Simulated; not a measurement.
Isoelectronic series with 17 electrons, all held in the configuration [Ne] 3s2 3p5, which need not be the ground one along the series. All-electron calculation, scalar-relativistic Kohn-Sham, SCAN, spin-unpolarised, spherical densities, finite nucleus; meta-GGA in the generalised Kohn-Sham scheme; Fermi nuclear charge, rms radius of each element as measured or else 0.836 A^(1/3) + 0.57 fm. Program: a radial shooting solver on a logarithmic mesh with Libxc functionals. Total energies (hartree) and orbital eigenvalues (eV):

ion    E (hartree)         3p         3s         2p         2s
Cl      -461.65365    -8.9235   -21.6432  -194.8422  -258.0514
Ti5+    -846.86006  -111.1130  -137.2280  -531.0639  -626.1204
Co10+  -1355.26736  -293.2166  -333.7419  -1044.122  -1175.594
Ge15+  -1988.51583  -553.0596  -609.5838  -1731.787  -1906.311
Rb20+  -2748.92644  -890.7032  -965.6528  -2594.907  -2822.117
Mo25+  -3639.41399  -1306.772  -1403.643  -3635.327  -3928.661
Ag30+  -4663.50338  -1802.191  -1925.827  -4855.430  -5233.170
Te35+  -5825.38800  -2378.118  -2535.039  -6258.083  -6744.533
La40+   -7130.0451  -3035.926  -3234.732  -7846.609  -8473.557
Sm45+   -8583.3019  -3777.193  -4029.058  -9624.799  -10433.23
Ho50+  -10192.0887  -4603.711  -4923.022  -11596.88  -12639.31
Hf55+  -11964.5174  -5517.496  -5922.609  -13767.58  -15110.73
Ir60+  -13910.3228  -6520.793  -7035.082  -16142.11  -17870.69
Pb65+  -16040.9313  -7616.096  -8269.164  -18726.21  -20947.27
Fr70+  -18369.9393  -8806.165  -9635.431  -21526.16  -24374.85
U75+   -20914.2055  -10094.04  -11147.07  -24548.83  -28196.89

Run times: 16 timed runs behind this took 0.06 to 0.08 s of wall time each (median 0.07 s), on one thread (processor not recorded).
